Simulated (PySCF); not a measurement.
Geometry:
| atom | x (Å) | y (Å) | z (Å) |
| --- | --- | --- | --- |
| N1 | 2.940 | 1.240 | -0.495 |
| C2 | 1.996 | 0.867 | 0.046 |
| C3 | 0.792 | 0.390 | 0.710 |
| C4 | -0.459 | 1.159 | 0.224 |
| C5 | -1.051 | 0.258 | -0.850 |
| C6 | -0.884 | -1.131 | -0.250 |
| C7 | 0.514 | -1.105 | 0.374 |
| H8 | 0.944 | 0.535 | 1.782 |
| H9 | -0.222 | 2.167 | -0.117 |
| H10 | -1.158 | 1.247 | 1.060 |
| H11 | -2.086 | 0.508 | -1.089 |
| H12 | -0.466 | 0.344 | -1.771 |
| H13 | -1.641 | -1.287 | 0.525 |
| H14 | -0.996 | -1.935 | -0.979 |
| H15 | 1.259 | -1.466 | -0.337 |
| H16 | 0.591 | -1.729 | 1.264 |

Geometry: PBE0-D3(BJ)/def2-TZVP; GIAO absolute shieldings from PySCF, gas phase, non-relativistic, averaged over equivalent atoms.

At B97-2/pcSseg-2 (378 basis functions, 64 s wall time on 1 thread of an Arm Neoverse V1, shared host):
```json
{"atoms": "N1", "σ (ppm)": "-22.4"}
{"atoms": "C2", "σ (ppm)": "54.9"}
{"atoms": "C4/C7", "σ (ppm)": "149.2"}
{"atoms": "C5/C6", "σ (ppm)": "154.1"}
{"atoms": "C3", "σ (ppm)": "156.2"}
{"atoms": "H8", "σ (ppm)": "28.89"}
{"atoms": "H9/H15", "σ (ppm)": "29.61"}
{"atoms": "H10/H16", "σ (ppm)": "29.75"}
{"atoms": "H12/H14", "σ (ppm)": "29.82"}
{"atoms": "H11/H13", "σ (ppm)": "30.06"}
```

Predict the values at PBE0/pcSseg-2 on the same geometry.

Answers


| atoms | σ at PBE0/pcSseg-2 | change |
| --- | --- | --- |
| N1 | -28.7 | -6.3 |
| C2 | 52.7 | -2.2 |
| C4/C7 | 150.0 | +0.8 |
| C5/C6 | 155.0 | +0.9 |
| C3 | 157.1 | +0.9 |
| H8 | 28.77 | -0.12 |
| H9/H15 | 29.51 | -0.10 |
| H10/H16 | 29.64 | -0.11 |
| H12/H14 | 29.71 | -0.11 |
| H11/H13 | 29.95 | -0.11 |

The largest change is at N1 (nitrile nitrogen). Cost: 378 basis functions, 70 s wall time on 1 thread of an Arm Neoverse V1, shared host. The order of the carbon signals is the same at both levels.
